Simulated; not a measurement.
Consider the cleavage of the Si–Al bond: `[NH2][Al]([SiH3])[CH2][SiH3]` + `CCBO` → `CCBO[SiH3]` + `[NH2][AlH][CH2][SiH3]`.

Isolated molecules relaxed with PBE0-D4/def2-TZVP; ΔE leaves out vibrations. CCSD(T)/CBS is the MP2 limit (def2-TZVPP, def2-QZVPP) plus CCSD(T) − MP2 in def2-TZVPP, frozen cores. DFT in def2-TZVPP. B3LYP here is the variant with VWN-RPA as its local correlation; programs differ in this. Each species was taken in one conformer, which may not be the lowest.

```tsv
level	ΔE (kcal/mol)
B3LYP-D4	-18.2
ωB97X-V	-17.9
B3LYP	-18.3
SCS-MP2/def2-TZVPP	-20.8
```

Q: What does CCSD(T)/CBS give? (Best estimate.)

A: The calculation gave: -18.0 kcal/mol. The listed levels differ from it by -0.2, 0.1, -0.3, -2.8 kcal/mol.

Largest T1 diagnostic among the species: 0.012.

From PBE to PBE0 (25 % exact exchange), in def2-TZVPP and without D4, ΔE moves by −2.1 kcal/mol. In def2-TZVPP, CCSD(T) changes the Hartree–Fock value by +7.3 kcal/mol (the triples alone add +1.0 kcal/mol) and MP2 changes it by +5.1 kcal/mol.

CCSD(T)/CBS has its own doubt, a few kJ/mol and more with outer-core shells, so smaller differences from it don't rank the levels.

Wall times of runs on species here: PBE0-D4/def2-TZVP vibrational analysis (3 runs), 2.4 to 4 min each. They ran on 2 to 4 threads of virtual AMD Turin (where recorded). Some shared hosts; development build.
